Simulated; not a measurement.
The antimony ion Sb15+, configuration [Ar] 3d9 4s2 4p6 4f1 (not the ground configuration). Calculated with a radial shooting solver on a logarithmic mesh with Libxc functionals: scalar-relativistic Kohn-Sham, r2SCAN, spin-unpolarised, spherical densities, finite nucleus; meta-GGA in the generalised Kohn-Sham scheme; Fermi nuclear charge, rms radius 4.6802 fm.

Unscreened Slater integrals over Kohn-Sham orbitals (hartree). Empty in this configuration: 4d.

F0(4f,4f): 1.0908
F2(4f,4f): 0.57341
F4(4f,4f): 0.37326
F6(4f,4f): 0.27282
F0(4f,4p): 1.1338
F2(4f,4p): 0.58967
G2(4f,4p): 0.52107
G4(4f,4p): 0.36808
F0(4f,4s): 1.1549
G3(4f,4s): 0.43964
F0(4f,3d): 1.3872
F2(4f,3d): 0.35886
F4(4f,3d): 0.17358
G1(4f,3d): 0.27062
G3(4f,3d): 0.15859
G5(4f,3d): 0.10954
F0(4f,4d): 1.1054
F2(4f,4d): 0.56675
F4(4f,4d): 0.37289
G1(4f,4d): 0.64913
G3(4f,4d): 0.42781
G5(4f,4d): 0.30882
F0(4p,4p): 1.1923
F2(4p,4p): 0.63131
F0(4p,4s): 1.2150
G1(4p,4s): 0.83178
F0(4p,3d): 1.5211
F2(4p,3d): 0.40351
G1(4p,3d): 0.13065
G3(4p,3d): 0.12967
F0(4p,4d): 1.1605
F2(4p,4d): 0.60375
G1(4p,4d): 0.76399
G3(4p,4d): 0.48434
F0(4s,4s): 1.2396
F0(4s,3d): 1.5651
G2(4s,3d): 0.13694
F0(4s,4d): 1.1814
G2(4s,4d): 0.59748
F0(3d,3d): 3.0443
F2(3d,3d): 1.5330
F4(3d,3d): 0.98186
F0(3d,4d): 1.4728
F2(3d,4d): 0.38332
F4(3d,4d): 0.18480
G0(3d,4d): 0.12567
G2(3d,4d): 0.15263
G4(3d,4d): 0.11822
F0(4d,4d): 1.1326
F2(4d,4d): 0.58504
F4(4d,4d): 0.39690

Derived for the open shells (J is the average intra-shell exchange parameter used in DFT+U). 3d: Racah B = F2/49 - 5 F4/441 = 0.02015 hartree, C = 35 F4/441 = 0.07793 hartree, C/B = 3.87, F4/F2 = 0.640, J = (F2 + F4)/14 = 0.1796 hartree. 4f: F4/F2 = 0.651, F6/F2 = 0.476, J = (286 F2 + 195 F4 + 250 F6)/6435 = 0.04739 hartree.

The run behind this took 0.14 s of wall time on one thread of Arm Neoverse N1. The host was shared, so the time is rough.
